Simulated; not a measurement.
Reactions of Cl$_{2}$FH$_{2}$NSi, SMILES `N[Si](F)(Cl)Cl`.

Isolated molecules relaxed with PBE0-D4/def2-TZVP; ΔE leaves out vibrations. CCSD(T)/CBS is the MP2 limit (def2-TZVPP, def2-QZVPP) plus CCSD(T) − MP2 in def2-TZVPP, frozen cores. This one scheme is used for every species, atoms too. Functionals use def2-TZVPP. Open shells (•) are unrestricted, without spin–orbit coupling. Spin–orbit coupling would lower the free atoms: a little for Cl, F, Si. For Br outer-core shells are correlated without core-valence functions, so the limit isn't a true one: a few kJ/mol of doubt a bond, and 10 to 20 or more in all where bonds break to atoms. Scalar relativity is left out up to krypton. One conformer a species, not always the lowest.

```csv
reaction,B97M-V (kcal/mol),PBE-D4 (kcal/mol),HF/CBS(def2) (kcal/mol),CCSD(T)/CBS(def2) (kcal/mol)
`N[Si](F)(Cl)Cl` + NH₃ → `N[Si](N)(Cl)Cl` + H–F,19.8,16.4,21.0,16.8
`N[Si](F)(Cl)Cl` → 2 Cl• + F• + 2 H• + N• + Si•,622.0,626.6,442.3,619.6
`N[Si](F)(Cl)Cl` + HBr → `N[Si](F)(Cl)Br` + HCl,2.8,1.5,2.6,1.3
`N[Si](F)(Cl)Cl` → F• + `N[Si](Cl)Cl`•,157.1,154.8,122.0,160.8
`N[Si](F)(Cl)Cl` + H–F → `F[Si](F)(Cl)Cl` + NH₃,-19.7,-16.2,-20.1,-16.7
`N[Si](F)(Cl)Cl` + CH₃OH → `CO[Si](N)(F)Cl` + HCl,-4.3,-2.6,-6.6,-4.9
`N[Si](F)(Cl)Cl` + `N=C=O` → `O=C=N[Si](F)(Cl)Cl` + NH₃,-6.7,-5.2,-7.2,-6.1
`N[Si](F)(Cl)Cl` + `N[SiH](Cl)Cl` → `N[Si](Cl)(Cl)[Si](N)(Cl)Cl` + H–F,38.3,29.9,47.7,35.9
`N[Si](F)(Cl)Cl` + CH₄ → `C[Si](N)(Cl)Cl` + H–F,36.6,31.4,39.7,33.0
`N[Si](F)(Cl)Cl` + H₂O → `N[Si](O)(F)Cl` + HCl,-4.0,-2.1,-6.5,-3.5
```

Largest T1 diagnostic: 0.018, for `N=C=O`.

Wall times of runs on species here (2 to 12 atoms): PBE-D4/def2-TZVPP single point (19 runs), 0.2 to 16 s each on 2 to 4 threads, plus one NVIDIA H100 GPU for one of the runs; PBE0-D4/def2-TZVP vibrational analysis (18 runs), 0.8 s to 4.5 min each on 2 to 4 threads, plus one NVIDIA H100 GPU for one of the runs. They ran on various AMD EPYC, Arm Neoverse and Intel Xeon processors (where recorded). Some hosts and some GPUs were shared, and the program was a development build.
